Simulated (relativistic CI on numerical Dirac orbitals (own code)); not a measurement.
**Slater and spin-orbit integrals, Sg XLVII**

Calculated at this level of theory: Dirac-Coulomb-Breit CI, KLI orbitals optimised for each configuration, QED by a radiative potential, unscaled Slater integrals (own radial code, finite nucleus).

Slater integrals F^k, G^k are unscaled and averaged over j, outside the closed core [Kr]; ζ comes from projecting the Hamiltonian with its Breit term on Σ l·s of the shell.

- 4d¹⁰4f¹³5s: ζ(4f) = 63129, G^3(4f,5s) = 58433 cm⁻¹; <r>(4f) = 0.2624, <r^2>(4f) = 0.0787, <r>(5s) = 0.4599, <r^2>(5s) = 0.2363 (bohr units).
- 4d¹⁰4f¹²5s²: F^2(4f,4f) = 404030, F^4(4f,4f) = 263990, F^6(4f,4f) = 193260, ζ(4f) = 63967 cm⁻¹; <r>(4f) = 0.261, <r^2>(4f) = 0.07785 (bohr units).
- 4d¹⁰4f¹³5p: ζ(4f) = 63245, F^2(4f,5p) = 164490, G^2(4f,5p) = 48601, G^4(4f,5p) = 46533, ζ(5p) = 1.0562e+06 cm⁻¹; <r>(4f) = 0.2623, <r^2>(4f) = 0.07862, <r>(5p) = 0.4983, <r^2>(5p) = 0.2789 (bohr units).

Averages of the first 10 configurations, taken without configuration mixing, which lowers the lowest level and can move excited configurations by several eV; other configurations of the list can lie among them:

```csv
Configuration,Parity,States,Average energy above the lowest level (eV)
4d¹⁰4f¹⁴,even,1,0.1
4d¹⁰4f¹³5s,odd,28,349.3
4d¹⁰4f¹²5s²,even,91,714.4
4d¹⁰4f¹³5p,even,84,580.5
4d¹⁰4f¹²5s5p,odd,1092,941.3
4d¹⁰4f¹³5d,odd,140,818.7
4d⁹4f¹⁴5s,even,20,851.2
4d¹⁰4f¹²5p²,even,1365,1177.5
4d¹⁰4f¹²5s5d,even,1820,1183.4
4d⁹4f¹³5s²,odd,140,1212.6
```

Run time: the run behind this took 2.5 s (wall time) on one thread (processor not recorded).
